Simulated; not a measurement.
Polarisability of the americium ion Am+, [Rn] 5f7 7s1, at imaginary frequency. Method: scalar-relativistic Kohn-Sham, LDA (Slater exchange, VWN5 correlation), spin-unpolarised, spherical densities, finite nucleus; Fermi nuclear charge, rms radius 5.9048 fm; computed with a radial shooting solver on a logarithmic mesh with Libxc functionals. Response by self-consistent Sternheimer equations with the Hartree and adiabatic LDA kernel, the relativistic mass of each level held fixed and spin-orbit coupling left out.

w (hartree)  alpha1(iw) (bohr^3)
0.00266                    58.15
0.0143                     57.76
0.0360                     55.71
0.0697                     50.11
0.118                      40.52
0.186                      29.59
0.280                      20.59
0.413                      14.41
0.605                      10.27
0.892                      7.216
1.35                       4.755
2.12                       2.794
3.59                       1.386
6.94                      0.5189
17.5                      0.1156

Static values: alpha1 = 58.17 bohr^3 (8.619 angstrom^3; uncoupled 119.9).

The run behind this took 2.3 s of wall time on one thread (processor not recorded).
